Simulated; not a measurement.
Species: Ta4+. Configuration: [Xe] 4f14 5d1. All-electron calculation, scalar-relativistic Kohn-Sham, AM05, spin-unpolarised, spherical densities, finite nucleus; Fermi nuclear charge, rms radius 5.3507 fm. Program: a radial shooting solver on a logarithmic mesh with Libxc functionals.

Unscreened Slater integrals over Kohn-Sham orbitals (cm^-1).

| integral | value |
|---|---|
| F0(5d,5d) | 114810 |
| F2(5d,5d) | 60816 |
| F4(5d,5d) | 40521 |
| F0(5d,4f) | 146130 |
| F2(5d,4f) | 35806 |
| F4(5d,4f) | 17217 |
| G1(5d,4f) | 14736 |
| G3(5d,4f) | 12656 |
| G5(5d,4f) | 9815.5 |
| F0(5d,5p) | 130290 |
| F2(5d,5p) | 64741 |
| G1(5d,5p) | 77112 |
| G3(5d,5p) | 47848 |
| F0(5d,5s) | 135520 |
| G2(5d,5s) | 49585 |
| F0(4f,4f) | 319920 |
| F2(4f,4f) | 153270 |
| F4(4f,4f) | 96403 |
| F6(4f,4f) | 69422 |
| F0(4f,5p) | 190410 |
| F2(4f,5p) | 62036 |
| G2(4f,5p) | 28634 |
| G4(4f,5p) | 22844 |
| F0(4f,5s) | 213890 |
| G3(4f,5s) | 35212 |
| F0(5p,5p) | 156620 |
| F2(5p,5p) | 84758 |
| F0(5p,5s) | 167170 |
| G1(5p,5s) | 111790 |
| F0(5s,5s) | 180950 |

Derived for the open shells (J is the average intra-shell exchange parameter used in DFT+U). 5d: Racah B = F2/49 - 5 F4/441 = 781.7 cm^-1, C = 35 F4/441 = 3216 cm^-1, C/B = 4.11, F4/F2 = 0.666, J = (F2 + F4)/14 = 7238 cm^-1.

Timing: the calculation behind this took 0.13 s on one thread (processor not recorded).
